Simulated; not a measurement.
Reactions of CH$_{6}$BIOSi (`CB[SiH](O)I`).

Isolated molecules relaxed with PBE0-D4/def2-TZVP; ΔE leaves out vibrations. CBS: MP2 limit from def2 TZ/QZ plus the TZ coupled-cluster correction, frozen cores. This one scheme is used for every species. DFT in def2-TZVPP. def2 core potentials past Kr. For I outer-core shells are correlated without core-valence functions, which leaves a few kJ/mol of doubt a bond. One conformer a species, not always the lowest.

```csv
reaction,CCSD(T)/CBS(def2) (eV)
`CB[SiH](O)I` + `O=C(O)O` → `CBOC(=O)O` + `O[SiH2]I`,-1.30
`CB[SiH](O)I` + `OCO` → `CBOCO` + `O[SiH2]I`,-1.56
`CB[SiH](O)I` + `C=O` → `CBC=O` + `O[SiH2]I`,-0.06
`CB[SiH](O)I` + NH₃ → `CBN` + `O[SiH2]I`,-1.52
`CB[SiH](O)I` + `[SiH3][SiH3]` → `CB[SiH2]O` + `[SiH3][SiH2]I`,0.26
`CB[SiH](O)I` + `NBN` → `CBNBN` + `O[SiH2]I`,?
`CB[SiH](O)I` + `[SiH3]S` → `CBS[SiH3]` + `O[SiH2]I`,?
```

Question: Fill in the missing values. (Estimate.)

Answer: the program gave: `CB[SiH](O)I` + `NBN` → `CBNBN` + `O[SiH2]I`: -1.40 eV; `CB[SiH](O)I` + `[SiH3]S` → `CBS[SiH3]` + `O[SiH2]I`: -1.06 eV.

Largest T1 diagnostic: 0.016, for `CBC=O`.

Wall times of runs on species here (4 to 13 atoms): PBE0-D4/def2-TZVPP single point (17 runs), 0.35 to 14 s each; CCSD(T)/def2-TZVPP single point (17 runs), 1 s to 7.6 min each. They ran on 2 to 4 threads of various AMD EPYC and Arm Neoverse processors (where recorded). Some hosts were shared, and the program was a development build.
